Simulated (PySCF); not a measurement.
**Distorted geometries of Th(NC)4**

Th(NC)4 (singlet). PySCF 2.14.0, RKS PBE, Th Stuttgart RSC 1997 with ECP60, N def2-SVP, C def2-SVP; non-relativistic Hamiltonian with scalar-relativistic core potentials where named; density fitting; no spin-orbit coupling. Relaxed geometry:

```xyz
9

Th    0.0000    0.0000    0.0000
N     1.3176    1.3176    1.3176
C     2.0122    2.0122    2.0122
N    -1.3176   -1.3176    1.3176
C    -2.0122   -2.0122    2.0122
N     1.3176   -1.3176   -1.3176
C     2.0122   -2.0122   -2.0122
N    -1.3176    1.3176   -1.3176
C    -2.0122    2.0122   -2.0122
```

Q: Order these distorted geometries by energy above the relaxed one, lowest first.
A.
```xyz
9

Th   -0.0796   -0.0555    0.0956
N     1.3871    1.4862    1.3444
C     1.9869    2.1990    2.0609
N    -1.2392   -1.3052    1.4341
C    -2.1461   -1.9153    1.9277
N     1.3787   -1.5100   -1.3710
C     1.9453   -1.9710   -2.0457
N    -1.1148    1.3055   -1.4198
C    -2.1183    1.7662   -2.0263
```
B.
```xyz
9

Th    0.0507   -0.0699   -0.0427
N     1.1757    1.1921    1.3452
C     2.1866    1.7950    2.1244
N    -1.2913   -1.0386    1.3266
C    -2.2369   -1.9489    2.1579
N     1.3592   -1.2622   -1.2285
C     2.1371   -2.0522   -2.0220
N    -1.2256    1.4293   -1.2377
C    -2.1556    1.9555   -2.4231
```
C.
```xyz
9

Th   -0.0762   -0.0344   -0.1694
N     1.3052    1.3542    1.2274
C     2.0422    1.9342    2.0525
N    -1.4631   -1.3799    1.2990
C    -1.8990   -1.9977    2.0845
N     1.2336   -1.3421   -1.1226
C     2.1528   -1.9396   -1.9569
N    -1.3152    1.3868   -1.3852
C    -1.9802    2.0185   -2.0292
```

A: C (2.78 eV), A (4.19 eV), B (9.01 eV).

Q: Which forces (eV/Å) act in the one that lies 9.01 eV up?

A: 
```
Th  -1.84  2.46 -0.45
N    8.30  5.18  6.55
C   -7.32 -4.34 -5.62
N   -7.99 -7.69  7.15
C    6.74  6.50 -5.91
N    7.04 -7.08 -6.93
C   -5.09  5.19  5.20
N   -6.40  3.50 -8.36
C    6.56 -3.72  8.37
```
Forces carry noise of the integration grid, about 0.01 to 0.03 eV/Å.

No other spin state of this charge was computed.

Cost: 4 timed runs behind this (inputs of 9 atoms) took 10 to 49 s of wall time each, on 4 threads of Arm Neoverse V2. The hosts were shared with other jobs, which can slow a run.
